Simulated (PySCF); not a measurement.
GeH5NO2. Atoms are numbered in the order given.

```xyz
9

Ge     0.0530     0.0128     0.2747
N     -1.2813    -1.1974    -0.0401
O     -0.3346     1.6570    -0.2918
O      1.4567    -0.4368    -0.7322
H      0.3729     0.0295     1.7747
H     -1.8985    -1.3649     0.7548
H     -1.8546    -0.9918    -0.8592
H      0.2800     1.9086    -1.0000
H      1.3957    -1.3701    -0.9893
```
Charge 0, spin multiplicity 1.

Geometry: TPSSh-D3(BJ)/def2-SVP. The structure was generated by enumeration, and PubChem lists no compound with its InChIKey, so it may never have been made. One conformer was computed; it need not be the lowest.

These are PBE/def2-TZVP run with PySCF values and carry that method's errors.

Atomic charges (e):

```tsv
atom	meta-Löwdin	Löwdin	IAO	Mulliken
Ge1	1.08	0.23	1.19	0.56
N2	-0.70	-0.35	?	-0.59
O3	-0.72	-0.23	-0.76	-0.53
O4	-0.73	-0.24	-0.76	-0.52
H5	-0.08	-0.05	-0.12	-0.01
H6	0.24	0.15	?	0.23
H7	0.23	0.15	?	0.23
H8	0.34	0.17	?	0.31
H9	0.34	0.17	?	0.31
```

**Question.** Some entries are withheld; supply them. (An estimate is asked for; the answer gives what the named calculation found.)

**Answer.** 
- N2, IAO: -0.81
- H6, IAO: 0.27
- H7, IAO: 0.27
- H8, IAO: 0.36
- H9, IAO: 0.36
